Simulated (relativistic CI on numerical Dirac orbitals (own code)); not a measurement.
Radial Dirac CI calculation of Rg VII: levels, rates and radial parameters.

Command:

```sh
python run_levels.py task.json out
```

Input:

```
atom Rg  Z=111  charge=6  electrons=105
nucleus A=282  rms_radius_fm=6.0522
hamiltonian dirac-coulomb  breit=on  qed=on  c_scale=1
orbitals kli  potential=per-configuration
slater_scale 1
correlation none
mixing on
configurations
  [Rn] 5f14 6d5
  [Rn] 5f14 6d4 7s
  [Rn] 5f14 6d3 7s2
  [Rn] 5f14 6d4 6f
  [Rn] 5f14 6d4 7p
  [Rn] 5f14 6d3 7s 7p
  [Rn] 5f14 6d3 6f2
  [Rn] 5f14 6d4 6g
  [Xe] 4f14 5d10 5f14 6s2 6p5 6d6
  [Rn] 5f14 6d4 7d
end
```

Hardware: one thread of Intel Xeon Platinum 8175M, on a shared host. Rates were computed among at most 500 levels.

How large is the problem, and how long does it take?

2852 determinants at the lowest M give 2852 levels; 97 SCF iterations in all; about 6 s of CPU and 0.15 GiB at the peak.
